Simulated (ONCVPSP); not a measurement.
## Pseudopotential generation for Rb (Z = 37): ONCV, LDA (Perdew-Wang 92), scalar-relativistic.

- Element: Rb
- Generator: ONCVPSP 4.0.1
- Type: optimised norm-conserving Vanderbilt (ONCV)
- Functional: LDA (Perdew-Wang 92)
- Relativity: scalar-relativistic
- Frozen core: [Kr]
- Valence charge: 1
- Reference configuration: 5s0.75 5p0.25
- Partial waves: 5s: rc 4.00 bohr, ncon 5, nbas 8, qcut 1.3 1/bohr, 2 projectors, debl 2.4 Ha; 5p: rc 3.20 bohr, ncon 4, nbas 8, qcut 2.4 1/bohr, 2 projectors, debl 1.6 Ha; d scattering state at 0.38 Ha: rc 4.40 bohr, ncon 4, nbas 8, qcut 2.1 1/bohr, 2 projectors, debl 1.7 Ha
- Local potential: polynomial inside 2.85 bohr (lpopt 5, dvloc0 0 Ha)
- Core correction: Teter function, fcfact 3.5, rcfact 1.7

All-electron outer shells of the reference configuration (LDA (PZ), scalar-relativistic, ld1.x):

```
shell  level (eV)  outermost node (bohr)  outermost maximum (bohr)
   4p      -16.40                   0.64                      1.42
   5s       -2.56                   1.78                      4.22
   5p       -0.97                   2.20                      6.14
```

Task: Is a potential produced?

Result: No. ONCVPSP 4.0.1 stopped with "optimize: ERROR ps0norm > uunorm, code will stop": the continuity conditions at rc already need more norm inside rc than the all-electron wave has, so norm conservation cannot be met. It happened in the p channel.

Run time: the ONCVPSP run behind this lasted 0.98 s of wall time on one thread (processor not recorded).
